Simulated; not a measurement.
`Cl[Si]1(I)CO1`. Total charge 0; spin multiplicity 1. I takes the def2 core potential.

```xyz
7

Cl   -1.143    1.783   -1.377
Si   -0.673    0.255   -0.136
I    -2.524   -0.259    1.300
C     1.019   -0.227    0.200
O     0.169   -0.994   -0.774
H     1.861    0.261   -0.284
H     1.290   -0.819    1.071
```

Task: List the harmonic frequencies (cm⁻¹, unscaled) at PBE0-D4/def2-TZVP. (An estimate is asked.)

Result: The calculation gave: 133, 169, 188, 231, 331, 549, 709, 771, 783, 1044, 1093, 1140, 1459, 3109, 3196.

Task: Is this a minimum?

Result: Yes, all 15 modes are real.

Task: Give the ideal-gas thermochemistry at 298.15 K and 1 bar (rigid rotor, harmonic oscillator; point group C1, symmetry number 1).

Result: Zero-point energy 89.1 kJ/mol; H(298) − E = 107.8 kJ/mol; entropy 350.4 J/(mol·K), of which translation 176.1, rotation 123.1, vibration 51.1; G(298) − E = 3.3 kJ/mol.

Task: Rotational constants (cm⁻¹)?

Result: 0.09138, 0.03306, 0.02559.

Wall times of runs on this molecule (7 atoms): PBE0-D4/def2-TZVP relaxation, 18 s; PBE0-D4/def2-TZVP vibrational analysis, 83 s. They ran on 4 threads of Intel Xeon Platinum 8488C. The hosts were shared, so the times are rough. The program was a development build.
